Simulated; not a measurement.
The numbers below are computed, except where a source is named.
Problem. Isoelectronic series with 59 electrons, each ion in its NIST ground configuration. Code: a radial shooting solver on a logarithmic mesh with Libxc functionals. Model: scalar-relativistic Kohn-Sham, PBE, spin-polarised, spherical densities, finite nucleus; open shells are filled with parallel spins first (spin-orbit coupling, left out, can overturn this in heavy ions); Fermi nuclear charge, rms radius of each element as measured or else 0.836 A^(1/3) + 0.57 fm. Total energies (hartree) and orbital eigenvalues (eV) (* marks an orbital that is empty in some or all of the ions):

ion,configuration,E (hartree),5s up*,4f down,4f up,4d down
Pu35+,[Kr] 4d10 4f13,-28941.5999,-1285.385,-1474.004,-1476.003,-1845.358
Cm37+,[Kr] 4d10 4f13,-30500.9959,-1412.409,-1627.514,-1629.593,-2016.354
Cf39+,[Kr] 4d10 4f13,-32114.9211,-1546.015,-1787.980,-1790.140,-2194.635
Fm41+,[Kr] 4d10 4f13,-33785.7368,-1686.420,-1955.387,-1957.627,-2380.208

Estimate the row of No43+ ([Kr] 4d10 4f13).

Solution. E (hartree) -35515.9312; 5s up* -1833.862; 4f down -2129.723; 4f up -2132.043; 4d down -2573.086.

Cost: 5 timed runs behind this took 0.21 to 0.34 s of wall time each (median 0.21 s), on one thread (processor not recorded).
